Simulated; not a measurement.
The numbers below are computed, except where a source is named.
Problem. These are the eigenvalues of the occupied orbitals of an atom or ion with whole-number occupations (eV). Code: a radial shooting solver on a logarithmic mesh with Libxc functionals. Model: scalar-relativistic Kohn-Sham, HCTH/407, spin-unpolarised, spherical densities, finite nucleus; Fermi nuclear charge, rms radius of each element as measured or else 0.836 A^(1/3) + 0.57 fm.

orbital  eigenvalue
1s        -132056.7
2s        -25249.78
2p        -20590.97
3s        -6509.936
3p        -5231.945
3d        -4209.742
4s        -1733.398
4p        -1316.332
4d        -927.1111
4f        -525.6089
5s        -417.9291
5p        -285.4527
5d        -154.3075
6p         -52.3752
5f         -34.7425
6f          -7.3329

Which element is it, and in what charge state? The configuration may be excited.

Solution. Z = 97, berkelium, charge +2: Bk2+ in [Xe] 4f14 5d10 5f9 6p6 6f2. The list shows which subshells hold electrons but not how many an open one holds; the 1s level, -4853 hartree, gives Z - s = 98.5 by -(Z - s)^2/2, which with screening and relativity narrows Z to a few neighbours, and the depths of the outer levels then fix element, charge and occupations together.

Run time: the calculation behind this took 0.2 s on one thread (processor not recorded).
